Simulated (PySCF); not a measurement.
## Electronic absorption of Rh(PH2)(CO)4

Compound: Rh(PH2)(CO)4, C₄H₂O₄PRh (singlet state).
Structure used (PBE0-D3(BJ)/def2-SVP), in Å, numbered top down from 1:
```xyz
12
C4H2O4PRh angstrom
Rh     0.0842   -0.1390   -0.3691
P      0.1280   -0.1185    2.1061
H      0.5584    1.2322    2.2944
H     -1.2412    0.2277    2.3352
C      0.0403   -0.1129   -2.2966
O      0.0054   -0.0785   -3.4323
C      2.0286   -0.2129   -0.2177
O      3.1618   -0.2524   -0.1139
C     -0.8826    1.5173   -0.1349
O     -1.4615    2.4864    0.0261
C     -0.8689   -1.8290   -0.1509
O     -1.4371   -2.8030    0.0044
```

Theory: PySCF 2.14.0, density-fitted response routines, TDDFT B3LYP/def2-SVPD, vertical, gas phase, core orbitals frozen in the response, def2 core potentials past Kr. Spin–orbit coupling is left out.

**Question.** List the vertical singlet excitations with oscillator strengths and describe the spectrum.

**Answer.** 

```csv
state,E (eV),ν̃ (cm⁻¹),f,"main configurations (H = HOMO, L = LUMO)"
S1,4.13,33330,0.032,"H→L (74%), H-2→L (14%)"
S2,4.28,34500,0.0023,H-1→L (81%)
S3,4.43,35720,0.0066,H→L+1 (75%)
S4,4.51,36400,0.0002,"H→L+3 (44%), H→L+5 (37%)"
S5,4.57,36840,0.0042,H→L+2 (82%)
S6,4.60,37060,0.0006,"H→L+4 (59%), H→L+1 (14%)"
S7,4.67,37630,0.0012,"H→L+5 (40%), H→L+3 (28%)"
S8,4.71,38020,0.0022,"H-1→L+1 (58%), H-1→L+4 (14%), H-1→L+3 (10%)"
S9,4.77,38460,0.010,"H-2→L (18%), H-1→L+3 (17%), H-1→L+1 (14%)"
S10,4.79,38610,0.013,"H-1→L+4 (32%), H-2→L (26%)"
```

Triplets, Tamm–Dancoff:

```json
{"state": "T1", "E (eV)": "3.34", "λ (nm)": "370.8", "main configurations (H = HOMO, L = LUMO)": "H→L (95%)"}
{"state": "T2", "E (eV)": "3.84", "λ (nm)": "322.8", "main configurations (H = HOMO, L = LUMO)": "H-1→L (83%), H-1→L+1 (9%)"}
{"state": "T3", "E (eV)": "4.05", "λ (nm)": "306.0", "main configurations (H = HOMO, L = LUMO)": "H-2→L (64%), H→L+1 (18%), H-2→L+1 (8%)"}
{"state": "T4", "E (eV)": "4.22", "λ (nm)": "293.5", "main configurations (H = HOMO, L = LUMO)": "H→L+2 (59%), H→L+5 (12%), H-2→L+2 (11%)"}
```

The lowest singlet lies at 4.13 eV (300 nm, ultraviolet) and is of moderate strength; its leading configuration is HOMO→LUMO (74%). The lowest level is also the most intense of those listed (f = 0.032). For S1 the Löwdin share of rhodium is 22% in HOMO and 37% in LUMO. Of the 10 states listed, 3 reach f = 0.01 and 1 stays under 0.0005. The listed states span 0.65 eV. Weighted by f, the mean energy of these states is 4.43 eV. All these states lie below the vertical ionisation energy of 8.74 eV (ΔSCF). Only the lowest 10 singlets were computed, as vertical energies without vibronic structure.

The TDDFT B3LYP/def2-SVPD run behind this (12 atoms in its input) took 22 min of wall time on one thread of Intel Xeon at 2.5 GHz, with a peak memory of 1.3 GiB. The host was shared, so the time is rough.
